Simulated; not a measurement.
Cost and result up the ladder for Cu(THT)H (C4H9CuS) (15 atoms). Total charge 0; singlet. Geometry: PBE-D4/def2-SVP.

```tsv
atom	x (Å)	y (Å)	z (Å)
C1	-0.394	-1.337	-0.458
C2	-0.374	-0.926	1.019
C3	0.006	0.558	1.085
C4	1.244	0.717	0.206
Cu5	-0.479	1.168	-2.362
S6	0.881	-0.273	-1.325
H7	-0.127	-2.399	-0.623
H8	-1.368	-1.133	-0.943
H9	-1.356	-1.129	1.493
H10	0.384	-1.527	1.566
H11	-0.816	1.183	0.673
H12	0.205	0.895	2.124
H13	1.449	1.758	-0.108
H14	2.153	0.294	0.681
H15	-1.409	2.150	-3.028
```

The program on 4 threads of Arm Neoverse V1 on a shared host. Times are rough, and most runs start from the orbitals of an earlier one. r2SCAN0-D4/def2-TZVP serves as the yardstick here, not as an exact answer. Differences are given only for rows in sets of like size (and for xTB, whose basis is part of the method), since another set adds its own error. Binding counts from free atoms at the same level (C triplet, Cu doublet, S triplet, H doublet; other spins of the atoms weren't run), without zero-point energy or a counterpoise term.

Correlated methods freeze 18 core orbitals. The rows differ in basis, and correlated rows in double-zeta sets carry the largest basis error. No other spin state of charge 0 was run.

Correlated methods converge slowly with the basis, most of all in double-zeta sets.

```
                         level  functions  wall time
               PBE-D4/def2-SVP        150      2.5 s
              PBE0-D4/def2-SVP        150      3.5 s
           revPBE-D4/def2-TZVP        260      4.5 s
PBE-D4/def2-TZVP (with forces)        260      5.5 s
                 MP2/def2-TZVP        260        7 s
            BHLYP-D4/def2-TZVP        260      7.5 s
             PBE0-D4/def2-TZVP        260        9 s
           r2SCAN-D4/def2-TZVP        260      9.5 s
          r2SCAN0-D4/def2-TZVP        260       11 s
              CCSD(T)/def2-SVP        150       39 s
```

Question: Estimate what each level gives for the binding energy per atom (eV).

Answer: 
```tsv
level	binding energy per atom (eV)	difference from r2SCAN0-D4/def2-TZVP (eV)
PBE-D4/def2-SVP	3.96	–
PBE0-D4/def2-SVP	3.89	–
revPBE-D4/def2-TZVP	3.83	0.04
PBE-D4/def2-TZVP (with forces)	3.91	0.12
MP2/def2-TZVP	3.73	-0.06
BHLYP-D4/def2-TZVP	3.70	-0.09
PBE0-D4/def2-TZVP	3.85	0.06
r2SCAN-D4/def2-TZVP	3.85	0.06
r2SCAN0-D4/def2-TZVP	3.79	0.00
CCSD(T)/def2-SVP	3.65	–
```
